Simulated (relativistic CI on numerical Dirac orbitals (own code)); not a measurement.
Radial Dirac CI calculation of Hs3+.

Command:

```sh
python run_levels.py task.json out
```

Input:

```
atom Hs  Z=108  charge=3  electrons=105
nucleus A=269  rms_radius_fm=5.9666
hamiltonian dirac-coulomb  breit=on  qed=off  c_scale=1
orbitals kli  potential=per-configuration
slater_scale 1
correlation none
mixing on
grid step=0.0125 r_max=80.9
scf mixing=0.4 start=green max_iterations=150 tolerance=2e-08 node_fill=0.05
configurations
  [Rn] 5f14 6d4 7s
  [Rn] 5f14 6d5
  [Rn] 5f14 6d3 7s2
  [Rn] 5f14 6d4 7p
  [Rn] 5f14 6d2 7s2 7p
end
```

Output:

```
SCF 1: [Rn] 5f14 6d4 7s
 iter      energy (Ha)   residual   last orbital (Ha)
    1    -42749.336173   3.57e+00     -2.39984
    2    -42827.199338   1.50e+00     -1.58416
    3    -42834.556483   4.94e-01     -1.36212
    4    -42835.339296   2.87e-01     -1.40335
    5    -42835.549298   5.75e-02     -1.40445
    6    -42835.581537   1.21e-02     -1.41693
    7    -42835.581788   3.63e-03     -1.41984
    8    -42835.582444   1.36e-03     -1.42085
    9    -42835.582920   5.40e-04     -1.42147
   10    -42835.582802   2.83e-06     -1.42136
   11    -42835.582803   1.20e-06     -1.42136
   12    -42835.582803   8.63e-08     -1.42136
   13    -42835.582803   1.87e-08     -1.42136
SCF 2: [Rn] 5f14 6d5
 iter      energy (Ha)   residual   last orbital (Ha)
    1    -42747.946611   3.58e+00     -3.27352
    2    -42827.206356   1.50e+00     -1.75187
    3    -42834.557160   4.97e-01     -1.37656
    4    -42835.493948   2.02e-01     -1.39153
    5    -42835.600329   3.77e-02     -1.34465
    6    -42835.596938   2.08e-02     -1.33401
    7    -42835.601870   5.10e-03     -1.33837
    8    -42835.603380   1.36e-03     -1.34066
    9    -42835.603186   2.78e-04     -1.34020
   10    -42835.603129   1.46e-05     -1.34009
   11    -42835.603132   5.53e-07     -1.34010
   12    -42835.603131   2.88e-08     -1.34009
   13    -42835.603131   9.84e-10     -1.34009
SCF 3: [Rn] 5f14 6d3 7s2
 iter      energy (Ha)   residual   last orbital (Ha)
    1    -42750.639455   3.54e+00     -2.39984
    2    -42827.112031   1.50e+00     -1.59964
      ... 28 steps not shown
SCF 5: [Rn] 5f14 6d2 7s2 7p
 iter      energy (Ha)   residual   last orbital (Ha)
    1    -42751.931095   3.48e+00     -1.48600
    2    -42826.618949   1.50e+00     -1.06503
    3    -42834.080616   4.90e-01     -0.96025
    4    -42834.978087   1.79e-01     -0.97094
    5    -42835.054370   3.53e-02     -0.95925
    6    -42835.050490   1.65e-02     -0.95684
    7    -42835.054240   4.91e-03     -0.95790
    8    -42835.055866   1.19e-03     -0.95854
    9    -42835.055640   1.36e-04     -0.95839
   10    -42835.055607   1.11e-05     -0.95837
   11    -42835.055609   7.89e-07     -0.95838
   12    -42835.055609   2.24e-08     -0.95838
   13    -42835.055609   1.55e-09     -0.95838
orbital energies (Ha): 5f5/2 -3.0139  5f7/2 -2.8512  6s -5.1700  6p1/2 -3.9689  6p3/2 -2.8320  6d3/2 -1.4943  6d5/2 -1.4035  7s -1.4214
configuration averages (Ha): Dirac-Coulomb, Breit, QED
  6d4 7s                      -42835.582803   68.926212    0.000000
  6d5                         -42835.603131   68.924861    0.000000
  6d3 7s2                     -42835.516018   68.927604    0.000000
  6d4 7p                      -42835.193344   68.926011    0.000000
  6d2 7s2 7p                  -42835.055609   68.928927    0.000000
levels: no., configuration, term, J, E (cm-1), weight
   1 6d4 7s                 6D   1/2              0.0  0.53
   2 6d5                    6S   5/2           4590.6  0.56
   3 6d4 7s                 6D   3/2           6803.8  0.74
   4 6d4 7s                 6D   5/2          12437.2  0.86
   5 6d4 7s                 6D   7/2          15981.2  0.76
   6 6d5                    2F   5/2          16161.4  0.25
   7 6d5                    4P   3/2          17242.6  0.20
   8 6d4 7s                 6D   1/2          17551.0  0.33
   9 6d4 7s                 6D   9/2          18400.5  0.58
  10 6d5                    4D   5/2          22586.8  0.26
  11 6d3 7s2                4F   3/2          23061.9  0.27
  12 6d5                    4G   7/2          23611.1  0.39
  13 6d4 7s                 4H   7/2          25917.6  0.23
  14 6d5                    2D   5/2          26757.7  0.22
lowest total energy -42766.915291 Ha
end: converged
```

Against the reference input this run has: QED terms off. The reference run ends at -42717.302849 Ha with Breit and QED terms.

With so few configurations and no correlation, terms lie too far apart (by 10 to 50 % or more near neutrality), their order can be wrong, and levels of other configurations are missing.
